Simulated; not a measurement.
A set of 12 reactions (germylene extrusion), with CCSD(T)/CBS values in kJ/mol:

```tsv
reaction	ΔE
`[F][GeH]([Cl])[Br]` → `FBr` + `[Cl][GeH]`	496.0
`[CH3][GeH2][Cl]` → `[CH3][Ge][Cl]` + H₂	123.0
`C[CH2][GeH2][SiH3]` → `C[CH2][GeH]` + SiH₄	181.8
`[NH2][GeH2][SiH2]F` → `[GeH2]` + `N[SiH2]F`	95.6
`[F][GeH]([Cl])[Br]` → `[Cl][Ge][Br]` + H–F	97.2
`[CH3][GeH]([F])[CH]=O` → `[CH3][Ge][F]` + `C=O`	83.8
`C[O][GeH]([OH])[O]C` → `C[O][Ge][O]C` + H₂O	76.5
`[F][Ge]([F])([F])[SH]` → F₂ + `[F][Ge][SH]`	712.9
`[Cl][GeH2][Cl]` → Cl₂ + `[GeH2]`	481.9
`[CH3][GeH]([F])[CH]=O` → `O=CF` + `[CH3][GeH]`	201.4
`[Cl][GeH]([Cl])[Br]` → Cl₂ + `[GeH][Br]`	420.7
`[SH][GeH2][CH](Cl)Cl` → `ClCCl` + `[SH][GeH]`	83.9
```

Calculated with an electronic-structure code (gas phase, PBE0-D4/def2-TZVP geometries, no zero-point term in ΔE). CCSD(T)/CBS is the MP2 limit (def2-TZVPP, def2-QZVPP) plus CCSD(T) − MP2 in def2-TZVPP, frozen cores. This one scheme is used for every species. DFT in def2-TZVPP. B3LYP here is the variant with VWN-RPA as its local correlation; programs differ in this. For Br, Ge outer-core shells are correlated without core-valence functions, which leaves a few kJ/mol of doubt a bond. Scalar relativity is left out up to krypton. One conformer a species, not always the lowest.

Question: Give the mean, mean absolute and largest difference (level minus CCSD(T)/CBS, kJ/mol) for: r2SCAN-D4, PBE0-D4, B3LYP-D4, ωB97X-V, ωB97M-V, B2PLYP, PBE, r2SCAN, B3LYP, HF/def2-TZVPP, CCSD(T)/def2-TZVPP, MP2/def2-QZVPP, SCS-MP2/def2-QZVPP, MP2/CBS(def2). (Best estimate.)

Answer: The calculation gave: 
| level | mean | mean absolute | largest |
| --- | --- | --- | --- |
| r2SCAN-D4 | 10.0 | 11.0 | 20.1 |
| PBE0-D4 | 3.5 | 7.2 | -15.0 |
| B3LYP-D4 | -20.6 | 20.6 | -39.0 |
| ωB97X-V | 9.1 | 9.1 | 25.2 |
| ωB97M-V | -7.4 | 8.1 | -14.9 |
| B2PLYP | -8.5 | 8.5 | -19.2 |
| PBE | -23.6 | 23.9 | -67.2 |
| r2SCAN | 8.1 | 9.8 | 18.6 |
| B3LYP | -31.9 | 31.9 | -46.8 |
| HF/def2-TZVPP | 0.2 | 22.6 | 55.6 |
| CCSD(T)/def2-TZVPP | 10.0 | 10.0 | 18.8 |
| MP2/def2-QZVPP | 21.8 | 21.8 | 46.7 |
| SCS-MP2/def2-QZVPP | 9.6 | 10.1 | 26.7 |
| MP2/CBS(def2) | 18.0 | 18.0 | 41.5 |

The largest T1 diagnostic in the set is 0.016, for `O=CF` (customary mark 0.02).

CCSD(T)/CBS is a level of theory with its own doubt, and the functionals carry their triple-zeta basis error, so these figures describe this set and don't rank the functionals.

Wall-clock times of runs on species here (2 to 14 atoms): PBE0-D4/def2-TZVPP single point (32 runs), 0.05 to 6 s each on 2 to 4 threads, plus one NVIDIA H100 GPU for 2 of the runs; B97M-V/def2-TZVPP single point (27 runs), 0.15 to 11 s each on 2 to 4 threads; CCSD(T)/def2-TZVPP single point (32 runs), 0.1 s to 5.6 min each on 2 to 4 threads, plus one NVIDIA H100 GPU for 2 of the runs; PBE0-D4/def2-TZVP vibrational analysis (27 runs), 0.15 s to 2 min each on 2 to 4 threads. They ran on various AMD EPYC and Arm Neoverse processors (where recorded). Some hosts and some GPUs were shared with other jobs. The program was a development build.
